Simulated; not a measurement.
Reactions of C8H18 (`CC(C)CC(C)(C)C`).

Calculated with an electronic-structure code (gas phase, PBE0-D4/def2-TZVP geometries, no zero-point term in ΔE). CCSD(T)/CBS is the MP2 limit (def2-TZVPP, def2-QZVPP) plus CCSD(T) − MP2 in def2-TZVPP, frozen cores. This one scheme is used for every species. Functionals use def2-TZVPP. Elements past krypton have def2 core potentials. For Ge, In, Se, Te outer-core shells are correlated without core-valence functions, which leaves a few kJ/mol of doubt a bond. Scalar relativity is left out up to krypton. One conformer a species, not always the lowest.

```csv
reaction,PBE0-D4 (eV),CCSD(T)/CBS(def2) (eV)
`CC(C)CC(C)(C)C` + `[OH][Ge]([OH])([SiH3])[Cl]` → `C[O][Ge]([OH])([SiH3])[Cl]` + `CC(C)CC(C)C`,0.49,0.55
`CC(C)CC(C)(C)C` + `FBF` → `CC(C)B(F)F` + `CC(C)(C)C`,-0.57,-0.50
`CC(C)CC(C)(C)C` + CH₃SH → `CSC(C)(C)C` + `CC(C)C`,-0.19,-0.16
`CC(C)CC(C)(C)C` + `NC[TeH]` → `CNC[TeH]` + `CCCC(C)(C)C`,0.18,0.21
`CC(C)CC(C)(C)C` + SiH₄ → `CC(C)(C)C[SiH3]` + `CCC`,-0.42,-0.36
`CC(C)CC(C)(C)C` + `N[SiH]([SiH3])S` → `CS[SiH](N)[SiH3]` + `CCCC(C)(C)C`,0.00,0.05
`CC(C)CC(C)(C)C` + `[OH][InH2]` → `CC(C)[O][InH2]` + `CC(C)(C)C`,0.18,0.21
`CC(C)CC(C)(C)C` + `FB(F)[SeH]` → `C[Se]B(F)F` + `CCCC(C)(C)C`,-0.06,-0.04
`CC(C)CC(C)(C)C` + `[NH2][In]([F])[F]` → `CC(C)(C)[NH][In]([F])[F]` + `CC(C)C`,0.02,0.01
`CC(C)CC(C)(C)C` + HCl → `CC(C)CCl` + `CC(C)C`,0.03,0.11
```

Largest T1 diagnostic: 0.017, for `[OH][InH2]`.

Wall times of runs on species here: PBE0-D4/def2-TZVP vibrational analysis (17 runs), 1.5 s to 5 min each. They ran on 2 to 4 threads of various AMD EPYC, Arm Neoverse and Intel Xeon processors (where recorded), plus one NVIDIA H100 GPU for one of the runs. Some shared hosts and GPUs; development build.
